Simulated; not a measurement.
Two isomers of CH8BFSi2: A = `B[SiH2][SiH](C)F`, B = `FB([SiH3])C[SiH3]`.

Gas-phase electronic energies from the program, PBE0-D4/def2-TZVP geometries. CBS: MP2 limit from def2 TZ/QZ plus the TZ coupled-cluster correction, frozen cores. Functionals use def2-TZVPP. Each species was taken in one conformer, which may not be the lowest.

A:

Z-matrix (Å, degrees):
```
Si
Si 1 2.361
B 1 1.989 2 104.5
H 1 1.490 2 108.0 3 -123.2
H 1 1.492 2 105.2 3 120.8
F 2 1.611 1 108.6 3 50.0
C 2 1.860 1 112.6 3 170.2
H 2 1.489 1 109.9 3 -66.3
H 3 1.196 1 120.5 2 83.1
H 3 1.195 1 121.2 2 -91.7
H 7 1.093 2 110.0 1 61.8
H 7 1.092 2 111.1 1 -58.1
H 7 1.093 2 110.5 1 -178.7
```

B:

```xyz
13

F     1.624   -0.664    1.411
B     0.872   -0.513    0.319
Si   -0.142   -2.159   -0.337
C     0.781    0.891   -0.319
Si   -0.746    1.784    0.349
H     0.819   -3.237   -0.705
H    -0.973   -1.848   -1.533
H    -1.036   -2.689    0.731
H     0.629    0.843   -1.402
H     1.647    1.520   -0.091
H    -0.623    1.991    1.815
H    -0.886    3.103   -0.321
H    -1.966    0.978    0.082
```

Q: Which isomer does CCSD(T)/CBS put lower? Give the gap. (Best estimate.)

A: the program gave: B, by 24.7 kJ/mol.

Q: Give E(B) − E(A) in kJ/mol with CCSD(T)/def2-SVP, ωB97M-V, CCSD(T)/def2-TZVPP, r2SCAN-D4, MP2/def2-TZVPP, PBE-D4, CCSD/def2-TZVPP. (Best estimate.)

A: The calculation gave: CCSD(T)/def2-SVP -67.4, ωB97M-V -34.0, CCSD(T)/def2-TZVPP -31.1, r2SCAN-D4 -26.0, MP2/def2-TZVPP -32.5, PBE-D4 -27.6, CCSD/def2-TZVPP -29.3. None reverses the order clearly.

Q: Does the order hold for the free energy at 298.15 K (harmonic terms from PBE0-D4)? (Best estimate.)

A: Computed: Yes: G(B) − G(A) = -31.7 kJ/mol, for one conformer each. Modes under 60 cm⁻¹, often nearly free rotors, make the harmonic entropy too high.

Largest T1 diagnostic: 0.013.

In def2-TZVPP, CCSD(T) changes the Hartree–Fock value by −5.3 kJ/mol (the triples alone add −1.7 kJ/mol) and MP2 changes it by −6.7 kJ/mol. At CCSD(T), def2-SVP lies −42.7 kJ/mol from the extrapolated value and def2-TZVPP −6.3 kJ/mol.

Wall-clock times of runs on species here (13 atoms): PBE-D4/def2-TZVPP single point (2 runs), 2.5 to 3.6 s each; r2SCAN-D4/def2-TZVPP single point (2 runs), 4.3 to 7 s each; CCSD(T)/def2-SVP single point (2 runs), 5.5 to 7.5 s each; wB97M-V/def2-TZVPP single point (2 runs), 11 to 17 s each; PBE0-D4/def2-TZVP relaxation (2 runs), 49 s to 1.9 min each; CCSD(T)/def2-TZVPP single point (2 runs), 2.8 to 4.4 min each. They ran on 4 threads of AMD EPYC 7B13 or Arm Neoverse V1. The hosts were shared with other jobs. The program was a development build.
